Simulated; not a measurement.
The structure below was handed to an optimiser as a first guess. SnH3, start shape: trigonal planar.

```xyz
4

Sn     0.0000     0.0000     0.0000
H      1.7154     0.0000     0.0000
H     -0.8577     1.4856     0.0000
H     -0.8577    -1.4856     0.0000
```
Charge 0, spin multiplicity 2.

Task: Describe the outcome of relaxing it with frozen-core CCSD(T)/def2-TZVP with def2 ECPs, unrestricted.

Result: After 4 energy evaluations the energy has fallen by 0.67 kcal/mol and the intended bonds are there, in a shape that is trigonal planar. The end point (D3h): first-order saddle, 685i cm⁻¹. The lowest imaginary mode moves mainly H2, H3, H4. The symmetry of the start probably held the run here.
Pushed off the saddle, the structure relaxes by a further 6.52 kcal/mol and now the bonds are those of the previous point, in a shape that is pyramidal, angles summing to 330° (now against before: sorted bond angles differing by up to 10°). The end point (C3v): minimum.

Final distances Sn1–H2 1.705 Å, Sn1–H3 1.705 Å, Sn1–H4 1.705 Å; angles at Sn1 110, 110, 110°.

At the end point <S²> of the reference = 0.75. Frozen orbitals beyond the core potentials: 4. Spin–orbit coupling is left out, which matters for heavy atoms. Bonds are judged by distance (1.2 times the sum of covalent radii, 1.32 for bridging hydrogen, 1.5 where pieces are held stiffly; atoms across a flat four-ring of two O, N, S or halogen bridges, and doubly bridged s-block atoms, are not joined).
